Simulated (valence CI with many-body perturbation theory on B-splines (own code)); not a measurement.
# Energy levels of Db

Calculated by valence CI with perturbative core correlation (CI+MBPT): five valence electrons over a frozen Dirac-Fock core [Rn] 5f14, radial functions for each j: 7 s, 7 p, 8 d, 6 f, 4 g, 1 h, with the one-electron correlation potential Σ1, the two-electron term Σ2, the three-electron term Σ3, Breit, model QED; selected CI, second order for the rest, scaled by the run's own slope (own B-spline code, finite nucleus).

With an open or low-lying d shell, typical errors are a few hundred cm⁻¹, and configurations can be misplaced against each other by 1,000 to 3,000. Among the levels kept, up to 1300 cm⁻¹ of a level comes from second order outside the variational space, and about a tenth of that is noise between levels of different J, which matters for small intervals.

Levels 46 to 52 of 52, with energies above the lowest level, 6d³7s² ⁴F_3/2. "Leading %" is the weight of the configuration and term that name the level; weights of strongly mixed levels are sums over their largest components and can fall short. Lifetimes count E1, E2, E3, M1 and M2 decay at the calculated energies, and are blank where another channel may lead or the interval is too uncertain; long ones can be off by a factor of two.

| No. | Configuration | Term | J | E (eV) | Leading % | Second component | g | Lifetime |
| --- | --- | --- | --- | --- | --- | --- | --- | --- |
| 46 | 6d³7s² | ²D | 3/2 | 3.570 | 46 | 13 % 6d⁴7s ²D | 0.836 | 253 ns |
| 47 | 6d²7s²7p | ⁴D° | 3/2 | 3.603 | 26 | 14 % 6d³7s7p ⁶F° | 1.259 | 103 ns |
| 48 | 6d²7s²7p | ⁴F° | 7/2 | 3.656 | 30 | 19 % 6d²7s²7p ²G° | 1.118 | 98.0 ns |
| 49 | 6d²7s²7p | ²F° | 5/2 | 3.678 | 18 | 14 % 6d³7s7p ⁶F° | 1.229 | 105 ns |
| 50 | 6d²7s²7p | ⁴S° | 3/2 | 3.711 | 29 | 20 % 6d³7s7p ⁶F° | 1.520 | 48.0 ns |
| 51 | 6d⁴7s | ⁴P | 1/2 | 3.731 | 30 | 21 % 6d⁴7s ⁶D | 2.267 | 12.7 μs |
| 52 | 6d³7s7p | ⁶F° | 1/2 | 3.751 | 32 | 12 % 6d²7s²7p ²S° | 0.930 | 32.7 ns |

Names give the largest LS component (configuration and term), which can be under half, so a name can repeat, a term be missing and a line seem to break the LS rules; names also repeat where a configuration has a term twice.

Timing: the run behind this took 18 min on one thread of Intel Xeon at 2.3 GHz. The host was shared with other jobs.
